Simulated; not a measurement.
Gas-phase electronic energies from the program, PBE0-D4/def2-TZVP geometries. CCSD(T)/CBS is the MP2 limit (def2-TZVPP, def2-QZVPP) plus CCSD(T) − MP2 in def2-TZVPP, frozen cores. This one scheme is used for every species. DFT in def2-TZVPP. B3LYP here is the variant with VWN-RPA as its local correlation; programs differ in this. For Ga outer-core shells are correlated without core-valence functions, which leaves a few kJ/mol of doubt a bond. Scalar relativity is left out up to krypton. One conformer a species, not always the lowest.

`C[N](C)[Ga]([OH])[Cl]` + `O[Si]Cl` → `[OH][Ga]([Cl])[Cl]` + `CN(C)[Si]O`  (redistribution)

`C[N](C)[Ga]([OH])[Cl]`:

```xyz
13

C     0.526   -0.282    1.568
N    -0.017    0.054    0.277
C    -1.077    1.031    0.315
Ga    0.550   -0.669   -1.267
O    -0.202   -0.177   -2.798
Cl    2.125   -2.118   -1.286
H     0.946    0.603    2.067
H    -0.245   -0.699    2.230
H     1.323   -1.022    1.474
H    -0.732    1.977    0.756
H    -1.445    1.245   -0.690
H    -1.925    0.677    0.917
H     0.173   -0.620   -3.563
```

`O[Si]Cl`:

Z-matrix (Å, degrees):
```
O
Si 1 1.637
H 1 0.963 2 120.4
Cl 2 2.110 1 101.3 3 -0.0
```

`[OH][Ga]([Cl])[Cl]`:

```xyz
5

O    -0.376    1.145   -0.740
Ga   -0.040   -0.212    0.337
Cl   -1.010   -0.287    2.209
Cl    1.316   -1.741   -0.239
H     0.110    1.095   -1.567
```

`CN(C)[Si]O`:

```xyz
12

C    -1.067    0.082   -0.342
N     0.298   -0.044    0.098
C     0.584   -1.351    0.647
Si    1.591    1.100    0.066
O     0.928    2.463   -0.598
H    -1.266    1.068   -0.766
H    -1.769   -0.066    0.489
H    -1.306   -0.660   -1.113
H    -0.048   -1.567    1.517
H     1.629   -1.400    0.965
H     0.417   -2.142   -0.096
H     0.008    2.516   -0.868
```

```csv
level,ΔE (kcal/mol),difference from CCSD(T)/CBS
PBE-D4,-7.0,-0.7
PBE0-D4,-7.8,-1.5
B3LYP-D4,-7.2,-0.9
ωB97X-V,-7.6,-1.3
B2PLYP,-7.4,-1.1
PBE,-7.1,-0.8
r2SCAN,-8.3,-2.0
PBE0,-8.0,-1.7
MP2/def2-TZVPP,-7.2,-0.9
SCS-MP2/def2-TZVPP,-7.3,-1.0
CCSD/def2-TZVPP,-7.5,-1.2
CCSD(T)/def2-TZVPP,-7.4,-1.1
HF/def2-QZVPP,-9.5,-3.2
MP2/def2-QZVPP,-6.5,-0.2
SCS-MP2/def2-QZVPP,-6.8,-0.5
HF/CBS(def2),-9.5,-3.2
CCSD(T)/CBS,-6.3,0
```

Largest T1 diagnostic among the species: 0.014.

From PBE to PBE0 (25 % exact exchange), in def2-TZVPP and without D4, ΔE moves by −0.9 kcal/mol. In def2-TZVPP, CCSD(T) changes the Hartree–Fock value by +2.2 kcal/mol (the triples alone add +0.0 kcal/mol) and MP2 changes it by +2.4 kcal/mol.

CCSD(T)/CBS has its own doubt, a few kJ/mol and more with outer-core shells, so smaller differences from it don't rank the levels.

Wall times of runs on species here (4 to 13 atoms): PBE-D4/def2-TZVPP single point (4 runs), 1 to 5.5 s each on 2 to 4 threads, plus one NVIDIA H100 GPU for one of the runs; wB97X-V/def2-TZVPP single point (4 runs), 2.6 to 15 s each on 2 to 4 threads, plus one NVIDIA H100 GPU for one of the runs; PBE0-D4/def2-TZVP relaxation (4 runs), 9.5 to 48 s each on 2 to 4 threads, plus one NVIDIA H100 GPU for one of the runs; PBE0-D4/def2-TZVP vibrational analysis (3 runs), 26 s to 2.8 min each on 2 to 4 threads. They ran on AMD EPYC 7R13 or Intel Xeon 6975P-C (where recorded). Some hosts and some GPUs were shared with other jobs. The program was a development build.
